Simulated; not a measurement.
Problem. Predict a relaxed structure of AlCl2Me (CH3AlCl2), charge 0, singlet, at PBE0-D4/def2-SVP.

Solution. 
```tsv
atom	x (Å)	y (Å)	z (Å)
Al1	0.349	-0.886	0.072
Cl2	2.409	-1.247	0.258
Cl3	-0.893	-2.578	0.101
C4	-0.360	0.903	-0.094
H5	-0.484	1.348	0.907
H6	-1.345	0.905	-0.584
H7	0.324	1.554	-0.659
```
 This is one stationary point.

Run time: the PBE0-D4/def2-SVP relaxation behind this (7 atoms in its input) took 3.5 s of wall time on 4 threads of Arm Neoverse V2. The host was shared with other jobs. The program was a development build.
